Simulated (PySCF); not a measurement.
- shieldings: GIAO PBE0/pcSseg-1
- structure optimised with GFN2-xTB
- program: PySCF 2.14.0 with density-fitted response routines
- a single conformation, no relativistic terms, no solvent, rapidly exchanging positions averaged

References, each an isolated molecule treated in the same way: 1H, 13C vs TMS. Shifts are as computed. Against solution values, carbons near 30 ppm lie about +3 ppm off and those near 130 ppm about +5 ppm; carbons on Cl a further +6 ppm. Of 1211 compounds with measured shifts, 218 miss one by over three times the rms of a fit or turn the order of signals round; such compounds aren't used in these exercises. Carbons bonded to Cl come out too deshielded.

**Question.** Order these molecules by the shift of their most shielded carbon-bound hydrogen, lowest δ first.
A. C=C/P=C/F
B. O=C1C[C@@H](Cl)[C@H]1C(F)(F)F
C. CC[Si](C)(OC)OC
D. Cc1cpc(C)c(C#N)p1

**Answer.** C (-0.05 ppm, hydrogen on a methyl carbon bonded to Si), D (3.02 ppm, hydrogen on a methyl carbon on an aromatic ring), B (3.64 ppm, hydrogen on an sp3 CH2 α to a carbonyl), A (6.37 ppm, hydrogen on a terminal =CH2 carbon).

**Question.** Order these molecules by the shift of their most deshielded carbon-bound hydrogen, lowest δ first.
A. CC[Si](C)(OC)OC
B. O=C1C[C@@H](Cl)[C@H]1C(F)(F)F
C. C=C/P=C/F

**Answer.** A (3.79 ppm, hydrogen on a methyl carbon bonded to O), B (4.49 ppm, hydrogen on an sp3 CH bonded to Cl), C (9.75 ppm, hydrogen on a carbon double-bonded to a heavier main-group atom).

**Question.** How many 13C and 1H signals does each give (equivalence by symmetry and fast rotation, but not about amide C–N or C=N bonds)? `CC[Si](C)(OC)OC`, `O=C1C[C@@H](Cl)[C@H]1C(F)(F)F`, `C=C/P=C/F`, `Cc1cpc(C)c(C#N)p1`

**Answer.** CC[Si](C)(OC)OC: 4 C, 4 H; O=C1C[C@@H](Cl)[C@H]1C(F)(F)F: 5 C, 4 H; C=C/P=C/F: 3 C, 4 H; Cc1cpc(C)c(C#N)p1: 7 C, 3 H.

Run times: 4 timed runs behind this (PBE0/pcSseg-1 NMR shielding; inputs of 9 to 22 atoms) took 16 to 75 s of wall time each, on one thread of various Arm Neoverse and Intel Xeon processors. The hosts were shared, so the times are rough.
